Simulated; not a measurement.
Reactions of CH3GaOS, SMILES `O=C[S][GaH2]`.

Gas-phase electronic energies from the program, PBE0-D4/def2-TZVP geometries. CCSD(T)/CBS adds triple-zeta CCSD(T) − MP2 to the extrapolated MP2 energy (def2 sets, frozen cores). This one scheme is used for every species. DFT in def2-TZVPP. For Ga outer-core shells are correlated without core-valence functions, which leaves a few kJ/mol of doubt a bond. Scalar relativity is left out up to krypton. One conformer a species, not always the lowest. Close contacts that the SMILES don't draw, and that count in the energies: Ga···S 2.62 Å in `S[CH2][GaH2]`.

```tsv
reaction	ωB97X-V (kJ/mol)	PBE0-D4 (kJ/mol)	CCSD/CBS(def2) (kJ/mol)	B2PLYP (kJ/mol)	CCSD(T)/CBS(def2) (kJ/mol)
`O=C[S][GaH2]` + `C[SiH2]S[SiH3]` → `C[SiH2][S][GaH2]` + `O=CS[SiH3]`	-12	-11	-11	-11	-12
`O=C[S][GaH2]` + `CN([SiH3])[SiH3]` → `[SiH3][N]([SiH3])[GaH2]` + `CSC=O`	-16	-13	-18	-17	-21
`O=C[S][GaH2]` + `[SiH3]CS` → `S[CH2][GaH2]` + `O=CS[SiH3]`	31	29	31	33	28
`O=C[S][GaH2]` + `FC([SiH3])B[SiH3]` → `F[CH]([GaH2])B[SiH3]` + `O=CS[SiH3]`	6	-6	4	4	-5
`O=C[S][GaH2]` + `COCO` → `O=CCOCO` + `[SH][GaH2]`	-1	8	-1	8	4
```

Largest T1 diagnostic: 0.017, for `O=CS[SiH3]`.

Wall times of runs on species here: PBE0-D4/def2-TZVP vibrational analysis (11 runs), 30 s to 4 min each. They ran on 2 to 4 threads of various AMD EPYC, Arm Neoverse and Intel Xeon processors (where recorded), plus one NVIDIA H100 GPU for one of the runs. Some shared hosts and GPUs; development build.
